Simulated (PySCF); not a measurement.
Species: C6H5Cl.
Atom-mapped SMILES: `[Cl:1][C:2]1=[CH:3][C@@H:4]2[CH:5]=[CH:6][C@H:7]12`

Cartesian coordinates in Å at the GFN2-xTB level; atoms count from 1:
```
atom  x, y, z in Å
Cl1    2.871   -0.183    0.903
C2     1.399   -0.001    0.070
C3     0.863    0.949   -0.694
C4    -0.436    0.190   -0.868
C5    -1.422    0.383    0.265
C6    -0.877   -0.554    1.034
C7     0.197   -0.915    0.031
H8     1.173    1.918   -1.031
H9    -0.803    0.009   -1.871
H10   -2.231    1.080    0.374
H11   -1.061   -0.928    2.023
H12    0.328   -1.949   -0.263
```

NICS is the negative of the GIAO shielding at a point without a nucleus: at the ring centre (0) and 1 Å above and below it (1); zz is the component along the ring normal. Level: GIAO PBE0/pcSseg-1 (PySCF, non-relativistic, gas phase) on the GFN2-xTB geometry, one conformer.

Ring bond lengths (Å), with Mayer bond orders in brackets: C2–C3 1.332 (1.70), C3–C4 1.514 (0.98), C4–C7 1.558 (0.96), C7–C2 1.510 (0.97); C4–C5 1.515 (0.98), C5–C6 1.328 (1.80), C6–C7 1.513 (0.99), C7–C4 1.558 (0.96).

Q: Give the NICS values of each ring in ppm.

A: 
```csv
ring,type,NICS(0),"NICS(1), two faces","NICS(1)zz, two faces",rms pucker (Å),"centre to ring atoms, mean (Å)"
C2–C3–C4–C7,"4-membered carbocycle; formal bonds 1 double, 3 single",-5.1,-2.2 / -2.9,-3.9 / -1.9,0.00,1.05
C4–C5–C6–C7,"4-membered carbocycle; formal bonds 1 double, 3 single",-1.1,-2.2 / -2.2,-0.7 / -3.2,0.00,1.05
```

Q: What can be read from them?

A: 
- C2–C3–C4–C7: mean NICS(1)zz -2.9 ppm, near zero. C4, C7 have four or more neighbours, and the NICS criterion for π rings isn't applied.
- C4–C5–C6–C7: mean NICS(1)zz -1.9 ppm, near zero. C4, C7 have four or more neighbours; no verdict on aromaticity is drawn.

Q: At the second NICS(1) probe listed for ring C4–C5–C6–C7, 1 Å off the ring, how large is the induced field along the normal in 11.7 T applied along it?

A: NICSzz × B0 = -3.2 ppm × 11.7 T = -37 μT, against the applied field.

Q: Give the inner angles of the rings and the Hirshfeld charges of the ring atoms.

A: 
- C2–C3–C4–C7: C2 95.5° (+0.003 e), C3 93.1° (-0.062 e), C4 86.6° (-0.029 e), C7 84.8° (-0.036 e); sum 360.0° against 360° for a flat convex ring.
- C4–C5–C6–C7: C4 85.6° (-0.029 e), C5 94.4° (-0.047 e), C6 94.3° (-0.049 e), C7 85.7° (-0.036 e); sum 360.0° against 360° for a flat convex ring.

Q: What are the shieldings of the ring atoms and their hydrogens in the same run (means over atoms taken as equivalent)?

A: 
| atoms | environment | σ isotropic (ppm) |
| --- | --- | --- |
| C2 | vinylic C–Cl carbon | 28.9 |
| C3 | alkene CH carbon | 41.4 |
| C4 | sp3 carbon at a ring junction | 139.4 |
| C5 | alkene CH carbon | 33.4 |
| C6 | alkene CH carbon | 33.7 |
| C7 | sp3 carbon at a ring junction | 127.3 |
| H8 | vinylic hydrogen | 25.25 |
| H9 | methine hydrogen | 27.82 |
| H10 | vinylic hydrogen | 24.84 |
| H11 | vinylic hydrogen | 24.69 |
| H12 | methine hydrogen | 27.77 |

Timing: the PBE0/pcSseg-1 NMR shielding run behind this (12 atoms in its input) needed 15 s of wall time on one thread of Arm Neoverse V1, with a peak memory of 0.71 GiB. The host was shared, so the time is rough.
